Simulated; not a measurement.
Excited configurations of the bohrium ion Bh2+: one electron is placed in a higher orbital outside [Rn] 5f14 6d4. The ground configuration is [Rn] 5f14 6d4 7s1. Method: Dirac Kohn-Sham, BLYP, spin-unpolarised, spherical densities, finite nucleus; open shells are shared between the two j in proportion to 2j + 1; Fermi nuclear charge, rms radius 5.97 fm (estimated from 0.836 A^(1/3) + 0.57 fm); computed with a radial shooting solver on a logarithmic mesh with Libxc functionals. Excitation = E - E(ground); binding = E(ion) - E, where the ion is the core of charge +3; n* = 3/sqrt(2 binding) in atomic units, and the quantum defect is n - n*. Eigenvalue and <r> are those of j = l + 1/2.

outer orbital	excitation (eV)	binding (eV)	quantum defect	eigenvalue (eV)	<r> (bohr)
6f	18.534	8.395	2.181	-6.324	5.135
7p	8.800	18.128	4.401	-13.778	3.589
7d	16.606	10.323	3.556	-8.238	5.232
7f	21.286	5.642	2.341	-4.579	9.120

The Delta-SCF ionisation energy is 26.928 eV (NIST Atomic Spectra Database: 26.7 eV, semi-empirical). Self-interaction in the functional shifts the binding energies and quantum defects, so they are the method's values and not measured ones. Spin polarisation and multiplet splitting are left out, so open shells lie too high by an amount that depends on their filling. Sharing an open shell by 2j + 1 raises it above the true ground level by a part of the spin-orbit splitting, which enters the differences from NIST.

Beside tabulated values, note that spin-unpolarised runs miss the spin-polarisation part of the exchange energy of open shells.

Cost: 6 timed runs behind this needed 0.18 to 0.27 s of wall time each (median 0.18 s), on one thread (processor not recorded).
